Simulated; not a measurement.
Geometry optimisation, RKS PBE0/def2-SVP.

Input file:

```yaml
crystal:
  periodic: [false, false, false]
  atoms:
    - { symbol: F, position_ang: [-0.7835, 2.05998, -0.09373] }
    - { symbol: B, position_ang: [-0.35221, 0.93235, -0.61851] }
    - { symbol: Al, position_ang: [0.25647, -0.67015, 0.6115] }
    - { symbol: Br, position_ang: [0.97944, -2.62578, -0.24961] }
    - { symbol: H, position_ang: [-0.35568, 0.94205, -1.81176] }
    - { symbol: H, position_ang: [0.03828, -0.05129, -0.11964] }
basis:
  gaussian: { orbitals: def2-SVP }
hamiltonian:
  xc: pbe0
relax:
  f_tol: 0.02
  max_steps: 50
```

Run as:

```bash
$ dft run input.yaml --threads 2 --pin off --max-ram 3072MiB --backend cpu --events-out ev --progress --plain --runs-dir out
```

**Question.** Where does it end, and by what steps?

**Answer.** The run ended unconverged. The force dipped under the threshold on the way, but the program's further checks kept it going. After 49 steps the energy has fallen by 9.609 eV; Al3 moved furthest, 1.40 Å. The start is strongly strained (largest force component 25 eV/Å), so its close contacts needn't be bonds. Parted: B2–Al3 (2.11 → 3.51 Å), Al3–H6 (0.98 → 2.72 Å).

```tsv
step	energy less start (eV)	largest force component (eV/Å)	accepted
0	0.0000	25.053	yes
2	-7.7169	5.097	yes
4	-9.2049	0.893	yes
6	-9.4673	0.441	yes
8	-9.5098	0.177	yes
10	-9.5223	0.062	yes
12	-9.5224	0.208	no
14	-9.5240	0.141	yes
16	-9.5245	0.024	yes
18	-9.5248	0.126	yes
20	-9.5251	0.071	yes
22	-9.5235	0.463	no
24	-9.5265	0.107	yes
26	-9.5271	0.023	yes
28	-9.5276	0.017	yes
30	-9.5281	0.075	yes
32	-9.5289	0.111	yes
34	-9.5256	0.309	no
36	-9.5324	0.095	yes
38	-9.5348	0.272	yes
40	-9.5381	0.128	yes
42	-9.5426	0.141	yes
44	-9.5493	0.249	yes
46	-9.5611	0.460	yes
48	-9.5654	0.627	yes
49	-9.6095	0.523	yes
```

```xyz
6
Properties=species:S:1:pos:R:3
F 0.467 1.995 -0.621
B -0.365 0.967 -0.774
Al -0.067 -1.808 1.358
Br 1.243 -1.671 -0.578
H -0.593 0.583 -1.903
H -0.901 0.521 0.236
```

The run took 63 s on 2 threads of AMD EPYC 9R14 (Zen 4) (shared host), peak memory 0.2 GiB.
